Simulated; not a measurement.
M(CH2SiH3)3 with several metals: gap (eV) at several levels, gas phase, relaxed structures. Core potentials for Ce, Dy, Er, Gd, Ho, Nd, Pr, Sm, Tb, Tm, Yb in the def2 sets, no spin–orbit coupling. HOMO and LUMO are taken over both spins. With an open 4f shell the SCF may have ended above the lowest state. A dash marks a value that wasn't run or was left out as unsound. The structures are stationary points that may keep the symmetry of their start. Remarks come from the PBE and PBE0 runs and from stability tests at other levels; not every state was tested.

| species | state | geometry | PBE-D4/def2-SVP | PBE-D4/def2-TZVP | PBE0-D4/def2-SVP | PBE0-D4/def2-TZVP | remarks |
| --- | --- | --- | --- | --- | --- | --- | --- |
| Ce(CH2SiH3)3 (C3H15CeSi3) | doublet | r2SCAN-D4/def2-SVP | 0.54 | 0.54 | 4.93 | 4.93 | – |
| Pr(CH2SiH3)3 (C3H15PrSi3) | triplet | r2SCAN-D4/def2-SVP | 0.61 | 0.62 | 4.90 | 4.84 | – |
| Nd(CH2SiH3)3 (C3H15NdSi3) | quartet | r2SCAN-D4/def2-SVP | 1.04 | 1.12 | 4.35 | 4.65 | – |
| Sm(CH2SiH3)3 (C3H15Si3Sm) | sextet | PBE0-D4/def2-SVP | – | 0.28 | 2.95 | 3.15 | spin-contaminated (⟨S²⟩ up to 9.07) |
| Gd(CH2SiH3)3 (C3H15GdSi3) | octet | r2SCAN-D4/def2-SVP | 2.09 | 2.05 | 5.04 | 4.99 | – |
| Tb(CH2SiH3)3 (C3H15Si3Tb) | septet | r2SCAN-D4/def2-SVP | 0.84 | 0.86 | 5.07 | 5.00 | – |
| Dy(CH2SiH3)3 (C3H15DySi3) | sextet | PBE-D4/def2-SVP | 0.69 | 0.68 | 5.18 | 5.14 | – |
| Ho(CH2SiH3)3 (C3H15HoSi3) | quintet | PBE-D4/def2-SVP | 0.98 | 0.94 | 5.22 | 5.18 | – |
| Er(CH2SiH3)3 (C3H15ErSi3) | quartet | PBE-D4/def2-SVP | 0.86 | 0.83 | 5.14 | 5.11 | – |
| Tm(CH2SiH3)3 (C3H15Si3Tm) | triplet | PBE-D4/def2-SVP | 0.53 | 0.52 | 3.52 | 3.53 | – |
| Yb(CH2SiH3)3 (C3H15Si3Yb) | doublet | r2SCAN-D4/def2-SVP | 0.16 | 0.17 | 2.80 | 2.94 | – |

(1) Estimate the column for r2SCAN-D4/def2-TZVP.

(1) Ce(CH2SiH3)3 (C3H15CeSi3) 1.13; Pr(CH2SiH3)3 (C3H15PrSi3) 1.39; Nd(CH2SiH3)3 (C3H15NdSi3) 2.02; Sm(CH2SiH3)3 (C3H15Si3Sm) 0.81; Gd(CH2SiH3)3 (C3H15GdSi3) 3.48; Tb(CH2SiH3)3 (C3H15Si3Tb) 1.79; Dy(CH2SiH3)3 (C3H15DySi3) 1.69; Ho(CH2SiH3)3 (C3H15HoSi3) 2.50; Er(CH2SiH3)3 (C3H15ErSi3) 2.47; Tm(CH2SiH3)3 (C3H15Si3Tm) 0.93; Yb(CH2SiH3)3 (C3H15Si3Yb) 0.71.

Over the 10 species that have every level, the mean is 0.83 at PBE-D4/def2-SVP, 0.83 at PBE-D4/def2-TZVP, 1.81 at r2SCAN-D4/def2-TZVP, 4.62 at PBE0-D4/def2-SVP, 4.63 at PBE0-D4/def2-TZVP. Orbital gaps grow with the share of exact exchange and aren't one observable across functionals.

Cost: 71 timed runs behind this (inputs of 22 atoms) took 3.9 s to 74 min of wall time each (median 2.7 min), on 4 to 6 threads of various AMD EPYC, Arm Neoverse and Intel Xeon processors. For example: PBE-D4/def2-SVP single point (11 runs), 3.9 to 92 s each on 4 to 6 threads; PBE-D4/def2-TZVP single point (13 runs), 7 s to 4.7 min each on 4 to 6 threads; PBE0-D4/def2-SVP relaxation, 5.1 min on 4 threads; PBE0-D4/def2-TZVP single point (14 runs), 20 s to 20 min each on 4 to 6 threads; PBE-D4/def2-SVP relaxation (4 runs), 6.1 to 23 min each on 4 threads; r2SCAN-D4/def2-SVP relaxation (6 runs), 2.8 to 74 min each on 4 to 6 threads. This isn't a like-for-like benchmark. The hosts were shared, so the times are rough. The program was a development build.
